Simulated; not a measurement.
Computed with an electronic-structure code on PBE0-D4/def2-TZVP structures; ΔE is electronic, products minus reactants. CCSD(T)/CBS adds triple-zeta CCSD(T) − MP2 to the extrapolated MP2 energy (def2 sets, frozen cores). DFT in def2-TZVPP. Scalar relativity is left out up to krypton. Each species was taken in one conformer, which may not be the lowest.

Consider the isomerisation: `C[CH2][Zn][OH]` → `[CH3][Zn][CH2]O`.

```json
{"level": "B2PLYP", "ΔE (kJ/mol)": "129.3"}
{"level": "PBE", "ΔE (kJ/mol)": "117.8"}
```

Task: What does CCSD(T)/CBS give? (An estimate is asked.)

Result: the program gave: +133.3 kJ/mol. The listed levels differ from it by -4.0, -15.5 kJ/mol.

Largest T1 diagnostic among the species: 0.015.

From PBE to PBE0 (25 % exact exchange), in def2-TZVPP and without D4, ΔE moves by +3.4 kJ/mol.

CCSD(T)/CBS has its own doubt, a few kJ/mol, so smaller differences from it don't rank the levels.

Wall times of runs on species here (10 atoms): PBE0-D4/def2-TZVPP single point (2 runs), 3 s each; PBE0-D4/def2-TZVP vibrational analysis, 2.2 min. They ran on 4 threads of Arm Neoverse V1 or Intel Xeon Platinum 8175M. The hosts were shared, and the program was a development build.
